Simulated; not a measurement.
Calculated with an electronic-structure code (gas phase, PBE0-D4/def2-TZVP geometries, no zero-point term in ΔE). CBS: MP2 limit from def2 TZ/QZ plus the TZ coupled-cluster correction, frozen cores. Functionals use def2-TZVPP. Each species was taken in one conformer, which may not be the lowest.

Consider the isomerisation: `O[SiH2]C[SiH2]F` → `C[SiH2][SiH](O)F`.

**Question.** Is it downhill or uphill in electronic energy at CCSD(T)/CBS, and by how much? (An estimate is asked.)

**Answer.** Computed: Nearly level: ΔE = +2.4 kJ/mol.

**Question.** What do these levels give: PBE-D4, r2SCAN-D4, ωB97X-V, B2PLYP, r2SCAN, PBE0, HF/def2-TZVPP, SCS-MP2/def2-TZVPP, CCSD(T)/def2-TZVPP, HF/def2-QZVPP, SCS-MP2/def2-QZVPP, CCSD/CBS(def2)? (Best estimate.)

**Answer.** The calculation gave: PBE-D4 -14.1, r2SCAN-D4 -3.6, ωB97X-V -1.4, B2PLYP 0.7, r2SCAN -3.5, PBE0 -8.7, HF/def2-TZVPP 8.0, SCS-MP2/def2-TZVPP 9.0, CCSD(T)/def2-TZVPP 2.4, HF/def2-QZVPP 8.8, SCS-MP2/def2-QZVPP 9.1, CCSD/CBS(def2) 3.2 kJ/mol.

Largest T1 diagnostic among the species: 0.012.

From PBE to PBE0 (25 % exact exchange), in def2-TZVPP and without D4, ΔE moves by +5.5 kJ/mol.

Wall times of runs on species here (12 atoms): PBE-D4/def2-TZVPP single point (2 runs), 2.8 to 4.3 s each; CCSD(T)/def2-TZVPP single point (2 runs), 3.4 to 6.1 min each. They ran on 4 threads of Arm Neoverse N1 or Arm Neoverse V1. The hosts were shared, and the program was a development build.
